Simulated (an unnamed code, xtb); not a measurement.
Breaking the O6–H7 bond in AlH5O2 (SMILES O.[OH][AlH2]) (multiplicity 1 held, fragments rigid). Energies count from the point at 0.975 Å.
Geometry at that point (charge 0, multiplicity 1):
```xyz
8

Al     0.637    -0.338    -0.217
H      1.182    -1.614     0.547
H      1.637     0.673    -0.925
O     -0.979    -0.432    -0.868
H     -1.406    -1.254    -1.109
O     -0.127     0.916     1.163
H     -1.043     0.901     0.829
H      0.197     1.824     1.117
```

R- and RO- levels are restricted; in cc, def2 and unpolarised 6-31G sets they are followed outwards from rest. U- levels take the lowest unrestricted solution at each point, which mixes spins at long bonds. Active spaces are followed from a long bond inwards. Left out are points that failed, MP2 points in a non-variational dive below the minimum, coupled-cluster points behind a sign of a changed root (a jump of the amplitudes, or a one-step jump against full CI or MRCI), small-basis points behind a change of solution, and semi-empirical points at long bonds. Levels need not reach the same state.

Cores are frozen in the correlated methods.

Programs: unnamed code; xtb for the GFN methods. Values without a source in brackets are computed. The GFN methods have no spin term and hold the electronic entropy of 300 K.

Energies in kcal/mol.

| R (Å) | GFN2-xTB | R-CCSD/cc-pV(D+d)Z | U-CCSD/cc-pV(D+d)Z | U-CCSD(T)/cc-pV(D+d)Z | SC-NEVPT2 on CASSCF(4,3)/cc-pV(D+d)Z | FIC-MRCISD+Q on CASSCF(4,3)/cc-pV(D+d)Z |
|---|---|---|---|---|---|---|
| 0.780 | 29.2 | 35.5 | 35.5 | 35.8 | 37.8 | 35.5 |
| 0.878 | 4.7 | 6.9 | 6.9 | 7.1 | 8.9 | 6.9 |
| 0.975 | 0.0 | 0.0 | 0.0 | 0.0 | 0.0 | 0.0 |
| 1.073 | 4.3 | 4.4 | 4.4 | 4.2 | 3.3 | 4.3 |
| 1.170 | 12.5 | 14.3 | 14.3 | 13.9 | 12.7 | 14.1 |
| 1.317 | 27.4 | 33.2 | 33.2 | 32.3 | 31.3 | 32.9 |
| 1.463 | 42.6 | 52.8 | 52.8 | 51.2 | 51.0 | 52.2 |
| 1.707 | 64.5 | 81.9 | 82.6 | 80.1 | 81.2 | 80.8 |
| 1.951 | 80.4 | 105.4 | 106.1 | 102.9 | 105.2 | 103.0 |
| 2.243 | 93.2 | 126.3 | 122.3 | 121.5 | 122.4 | 119.1 |
| 2.633 | 104.1 | left out | 126.0 | 126.5 | 128.7 | 125.5 |
| 3.121 | 111.7 | left out | 125.5 | 126.1 | 128.9 | 125.9 |

Doubts at one or more of the structures used: a restricted determinant that unrestricted orbitals would lower (R-CCSD/cc-pV(D+d)Z); T1 above 0.05 (R-CCSD/cc-pV(D+d)Z, U-CCSD/cc-pV(D+d)Z, U-CCSD(T)/cc-pV(D+d)Z); other coupled-cluster roots lie near (R-CCSD/cc-pV(D+d)Z); a spin-contaminated determinant (U-CCSD/cc-pV(D+d)Z, U-CCSD(T)/cc-pV(D+d)Z); the program's own flag: other amplitudes (U-CCSD/cc-pV(D+d)Z, U-CCSD(T)/cc-pV(D+d)Z); active orbitals that take no part (SC-NEVPT2 on CASSCF(4,3)/cc-pV(D+d)Z, FIC-MRCISD+Q on CASSCF(4,3)/cc-pV(D+d)Z).
